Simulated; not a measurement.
Compare A (`CCC(/C=C/NC)=N/C`) with its isomer B (`C/N=C(C)/C=C(/C)NC`).

Computed with an electronic-structure code on PBE0-D4/def2-TZVP structures; ΔE is electronic, products minus reactants. CBS: MP2 limit from def2 TZ/QZ plus the TZ coupled-cluster correction, frozen cores. Double bonds are as drawn, so ΔE can hold a change between cis and trans. DFT in def2-TZVPP. B3LYP here is the variant with VWN-RPA as its local correlation; programs differ in this. One conformer a species, not always the lowest.

Question: Which isomer does CCSD(T)/CBS put lower? Give the gap. (An estimate is asked.)

Answer: the program gave: B, by 9.7 kcal/mol.

Question: Give E(B) − E(A) in kcal/mol with ωB97M-V, HF/def2-TZVPP, B3LYP, LDA (SPW92), B2PLYP, PBE-D4, CCSD/def2-TZVPP. (An estimate is asked.)

Answer: The calculation gave: ωB97M-V -10.5, HF/def2-TZVPP -5.2, B3LYP -9.9, LDA (SPW92) -16.3, B2PLYP -10.2, PBE-D4 -12.4, CCSD/def2-TZVPP -8.5. None reverses the order clearly.

Largest T1 diagnostic: 0.014.

From BLYP to BHLYP (50 % exact exchange), in def2-TZVPP and without D4, E(B) − E(A) moves by +0.7 kcal/mol. Leaving LDA and LC-ωPBE aside and taking each functional with its dispersion term where it has one, the values, not all of them listed here, spread over 2.5 kcal/mol, from PBE-D4 to BHLYP-D4. LDA lies −4.6 kcal/mol from PBE without D4.

Wall times of runs on species here (23 atoms): PBE0-D4/def2-TZVPP single point (2 runs), 2.1 to 2.3 s each; LC-wPBE/def2-TZVPP single point (2 runs), 2.3 to 2.5 s each; B97M-V/def2-TZVPP single point (2 runs), 3.3 to 5 s each; CCSD(T)/def2-TZVPP single point (2 runs), 29 to 56 s each. They ran on one NVIDIA H100 GPU, with 4 threads of AMD EPYC 7R13. The hosts and some GPUs were shared with other jobs. The program was a development build.
